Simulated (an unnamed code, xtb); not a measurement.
## Relative energy of two structures of CH2BFGa+

Structure I: a triplet given by its coordinates. Structure II: a triplet given by its coordinates. Both are isolated ions in the gas phase, relaxed with BLYP-D3(BJ)/def2-SVP.

I (Å):

```xyz
6

C     0.1470    1.8666    1.0711
B    -1.4242    1.8176    1.2950
F    -2.0315    0.8052    0.7110
Ga    1.1177    3.4952    2.0112
H    -2.0254    2.6370    1.9465
H     0.8425    1.2079    0.5128
```

Close contacts (Å): C1–B2 1.59, C1–Ga4 2.12, B2–F3 1.32, C1–H6 1.11, B2–H5 1.21.

II (Å):

```xyz
6

C    -1.5151   -0.8858    0.8693
B    -1.8638   -1.8292    2.0630
F    -2.9382   -1.5043    2.7879
Ga   -3.0441    0.6486    0.9221
H    -1.1926   -2.8060    2.3172
H    -0.7369   -0.8399    0.0872
```

Close contacts (Å): C1–B2 1.56, C1–Ga4 2.17, B2–F3 1.34, C1–H6 1.10, B2–H5 1.21.

Problem. Which of the two would you expect CCSD(T)/def2-TZVP electronic energies to favour?

Solution. Structure II; the calculation gives E(II) − E(I) = −13.7 kJ/mol.

Level by level:

```
               level              geometry  E(II) − E(I) (kJ/mol)  departure from the last row (kJ/mol)  job, with rough time for the two
BLYP-D3(BJ)/def2-SVP  BLYP-D3(BJ)/def2-SVP                   −15.7                                  −2.0             optimisation, 2.5 min
        HF/def2-TZVP  BLYP-D3(BJ)/def2-SVP                   −13.9                                  −0.1           part of the CCSD(T) run
       MP2/def2-TZVP  BLYP-D3(BJ)/def2-SVP                   −12.3                                  +1.4           part of the CCSD(T) run
   CCSD(T)/def2-TZVP  BLYP-D3(BJ)/def2-SVP                   −13.7                                                    single point, 19 min
```

The levels shown agree on the order. The largest departure from CCSD(T)/def2-TZVP is that of BLYP-D3(BJ)/def2-SVP, 2.0 kJ/mol. Levels run at GFN2-xTB geometries aren't shown. The triplet state of I needn't be its ground state. The triplet state of II needn't be its ground state.

With harmonic frequencies from BLYP-D3(BJ)/def2-SVP (ideal gas, rigid rotor, one conformer each, 298.15 K, 1 atm): on the last row, ΔE + ΔZPE = −14.5 kJ/mol. A mode under 50 cm⁻¹ makes harmonic enthalpies and free energies unreliable, so none is given.

Open shells are spin-unrestricted. The correlated steps freeze 12 core orbitals; the filled d shell of Ga is correlated, in a basis made for valence electrons. Codes used: unnamed code; the last row on 1 thread of Intel(R) Xeon(R) Processor @ 2.50GHz (Skylake/Cascade Lake) on a shared host.

Timing: 12 timed runs behind this (inputs of 6 atoms), on one thread of Intel Xeon at 2.5 GHz (Skylake/Cascade Lake). The machines were shared, and the unnamed code was a development build.
